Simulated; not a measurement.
A structure drawn as `FC1[SiH2]C1=S`, with this starting geometry:

Cartesian coordinates in Å:
```
F 1.841 0.613 0.027
C 0.549 0.849 -0.518
Si -0.665 -0.773 0.673
C -0.176 -0.351 -0.849
S -0.493 -0.766 -2.392
H 0.113 1.677 0.000
H 0.424 -1.280 1.637
H -1.593 0.031 1.421
```

The species carries charge 0 and has multiplicity 1.

(1) Does it keep its bonds when the program relaxes it at PBE-D4/def2-SVP and then PBE0-D4/def2-TZVP?

(2) Give the relaxed structure. (Estimate.)

Atoms count as bonded under 1.1 times the sum of their covalent radii (H–H under 0.85 Å, pairs among N, O and F under 1.55 Å), and a drawn bond as lost past 1.3 times.

Answers

(1) Yes, every drawn bond is still there and no new one forms.

(2) The program gave:
Z-matrix (Å, degrees):
```
C
Si 1 1.924
C 1 1.448 2 65.2
F 1 1.349 2 135.8 3 -112.4
H 1 1.098 2 100.7 3 110.6
H 2 1.477 1 124.6 3 91.9
H 2 1.480 1 112.8 3 -119.7
S 3 1.606 1 136.1 2 -143.3
```
All modes are real.

Wall-clock times of runs on this molecule (8 atoms): PBE0-D4/def2-SVP single point, 4.2 s; PBE0-D4/def2-TZVP relaxation, 5.1 min; PBE0-D4/def2-TZVP vibrational analysis, 8.4 min. They ran on 2 threads of AMD EPYC. The hosts were shared, and the program was a development build.
